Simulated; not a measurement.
Reactions of CH$_{7}$N$_{2}$OY, SMILES `C[O][Y]([NH2])[NH2]`.

Gas-phase electronic energies from the program, PBE0-D4/def2-TZVP geometries. CCSD(T)/CBS is the MP2 limit (def2-TZVPP, def2-QZVPP) plus CCSD(T) − MP2 in def2-TZVPP, frozen cores. This one scheme is used for every species. Functionals use def2-TZVPP. def2 core potentials past Kr. For In, Sb, Sn, Y, Zr outer-core shells are correlated without core-valence functions, which leaves a few kJ/mol of doubt a bond. Each species was taken in one conformer, which may not be the lowest. Close contacts that the SMILES don't draw, and that count in the energies: O···B 1.68 Å in `BC(N)=O`.

| reaction | r2SCAN-D4 (eV) | PBE0-D4 (eV) | ωB97M-V (eV) | CCSD(T)/CBS(def2) (eV) |
| --- | --- | --- | --- | --- |
| `C[O][Y]([NH2])[NH2]` + `N[SiH](N)[SiH3]` → `C[Si](N)(N)[SiH3]` + `[NH2][Y]([NH2])[OH]` | -1.05 | -1.04 | -1.07 | -1.07 |
| `C[O][Y]([NH2])[NH2]` + `[OH][SnH2][Cl]` → `[NH2][Y]([NH2])[Cl]` + `C[O][SnH2][OH]` | 0.12 | 0.15 | 0.14 | 0.11 |
| `C[O][Y]([NH2])[NH2]` + `CC1CO1` → `[CH3][Y]([NH2])[NH2]` + `COC1CO1` | 2.13 | 2.11 | 2.13 | 2.20 |
| `C[O][Y]([NH2])[NH2]` + `[CH3][Zr]([NH2])([OH])[OH]` → `[NH2][Y]([NH2])[OH]` + `C[O][Zr]([CH3])([NH2])[OH]` | -0.07 | -0.07 | -0.07 | -0.08 |
| `C[O][Y]([NH2])[NH2]` + `[F][In]([F])[Cl]` → `[NH2][Y]([NH2])[F]` + `C[O][In]([F])[Cl]` | -0.35 | -0.33 | -0.31 | -0.34 |
| `C[O][Y]([NH2])[NH2]` + `BC(=O)OC` → `C[O][Y]([NH2])[O]C` + `BC(N)=O` | -0.92 | -0.98 | -0.94 | -0.84 |
| `C[O][Y]([NH2])[NH2]` + `NN` → `[NH2][Y]([NH2])[NH2]` + `CON` | 1.19 | 1.24 | 1.23 | 1.25 |
| `C[O][Y]([NH2])[NH2]` + `Cl[SiH2][SbH2]` → `C[O][Y]([NH2])[Cl]` + `N[SiH2][SbH2]` | -1.00 | -0.99 | -1.00 | -0.99 |
| `C[O][Y]([NH2])[NH2]` + `S[SiH2]BCl` → `CS[SiH2]BCl` + `[NH2][Y]([NH2])[OH]` | -0.39 | -0.41 | -0.43 | -0.45 |

Largest T1 diagnostic: 0.018, for `BC(=O)OC`.

Wall times of runs on species here (4 to 15 atoms): PBE0-D4/def2-TZVPP single point (26 runs), 0.75 to 19 s each on 2 to 4 threads, plus one NVIDIA H100 GPU for 4 of the runs; CCSD(T)/def2-QZVPP single point (2 runs), 11 s to 3.7 min each on 2 threads, plus one NVIDIA H100 GPU for one of the runs. They ran on various AMD EPYC, Arm Neoverse and Intel Xeon processors (where recorded). Some hosts and some GPUs were shared with other jobs. The program was a development build.
